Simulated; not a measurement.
Cl+, configuration [Ne] 3s2 3p2 3d2 (not the ground configuration).

All-electron calculation, scalar-relativistic Kohn-Sham, r2SCAN, spin-polarised, spherical densities, finite nucleus; open shells are filled with parallel spins first; meta-GGA in the generalised Kohn-Sham scheme; Fermi nuclear charge, rms radius 3.3654 fm. Program: a radial shooting solver on a logarithmic mesh with Libxc functionals.

Energy parts (eV):
| part | energy |
|---|---|
| total | -12516.247 |
| kinetic | 12574.369 |
| electron-nucleus | -29573.138 |
| Hartree | 5235.456 |
| exchange-correlation | -752.934 |

Orbitals (lengths in bohr, moments of r in powers of bohr):
orbital  occ.  eigenvalue (eV)    <r^2>      <r>
1s up       1        -2788.189  0.01114  0.09097
1s down     1        -2787.665  0.01113  0.09095
2s up       1        -278.0708   0.2319   0.4418
2s down     1        -277.5241   0.2313   0.4414
2p up       3        -215.1563   0.2045   0.4052
2p down     3        -214.3325   0.2036   0.4047
3s up       1         -39.2219    2.438    1.457
3s down     1         -33.8662    2.467    1.463
3p up       2         -25.4416    3.089    1.626
3p down     0         -20.2127    3.118    1.632
3d up       2          -7.2311    7.300    2.416
4s up       0          -7.0111    19.74    4.176
4p up       0          -4.5738    29.97    5.140

The highest occupied level is 3d up at -7.231 eV. The configuration is held as typed, so some empty levels lie below it. The electron density at the nucleus is 3605 e/bohr^3 (large components only).

Time and hardware: the calculation behind this took 0.2 s (wall time) on one thread (processor not recorded).
